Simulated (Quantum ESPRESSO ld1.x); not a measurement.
The numbers below are computed, except where a source is named.
Md LXIV, configuration [Kr] 4d1.75 5d0.25 (fractional occupations, a model configuration). Code: ld1.x of Quantum ESPRESSO 7.5. Model: Dirac Kohn-Sham, B86b exchange with PBE correlation, spin-unpolarised, spherical densities, point nucleus; open shells fill j = l - 1/2 first.

Normalised radial functions P(r) = r R(r) (large component), r in bohr:

r	3d3/2	4p1/2	5d3/2
0.0005648	0.0002	0.0670	0.0001
0.0007295	0.0003	0.0815	0.0001
0.0009349	0.0004	0.0992	0.0002
0.001208	0.0007	0.1221	0.0004
0.00156	0.0013	0.1513	0.0006
0.001999	0.0022	0.1875	0.0011
0.002582	0.0038	0.2354	0.0018
0.003336	0.0067	0.2971	0.0033
0.004274	0.0117	0.3731	0.0057
0.005521	0.0209	0.4714	0.0102
0.007132	0.0377	0.5914	0.0184
0.00914	0.0667	0.7256	0.0324
0.01181	0.1193	0.8714	0.0578
0.01525	0.2107	0.9986	0.1016
0.01954	0.3584	1.0595	0.1715
0.02525	0.6015	0.9903	0.2840
0.03261	0.9667	0.7088	0.4465
0.04179	1.4489	0.1895	0.6448
0.05398	2.0434	-0.5430	0.8477
0.06973	2.6166	-1.2346	0.9446
0.08936	2.9581	-1.4741	0.7889
0.1154	2.8810	-0.9085	0.2508
0.1491	2.3052	0.4311	-0.5688
0.1926	1.4377	1.8356	-1.1804
0.2468	0.6734	2.3685	-0.9347
0.3188	0.2066	1.8087	0.3070
0.4118	0.0376	0.8315	1.5782
0.5278	0.0038	0.2263	1.7190
0.6817	0.0002	0.0295	0.9155
0.8806	0.0000	0.0016	0.2346
1.128	0.0000	0.0000	0.0276
1.458	0.0000	0.0000	0.0011

3d3/2: eigenvalue -8506.5 eV, 0 radial nodes, <r> = 0.117 bohr, 90 % of the charge inside 0.181 bohr. 4p1/2: eigenvalue -5028.1 eV, 2 radial nodes at r = 0.0449, 0.139 bohr, <r> = 0.247 bohr, 90 % of the charge inside 0.356 bohr. 5d3/2: eigenvalue -2572.7 eV, 2 radial nodes at r = 0.125, 0.302 bohr, <r> = 0.458 bohr, 90 % of the charge inside 0.647 bohr.

Cost: the calculation behind this took 0.67 s of wall time on one thread of Intel Xeon at 2.6 GHz. The host was shared with other jobs, which can slow a run.
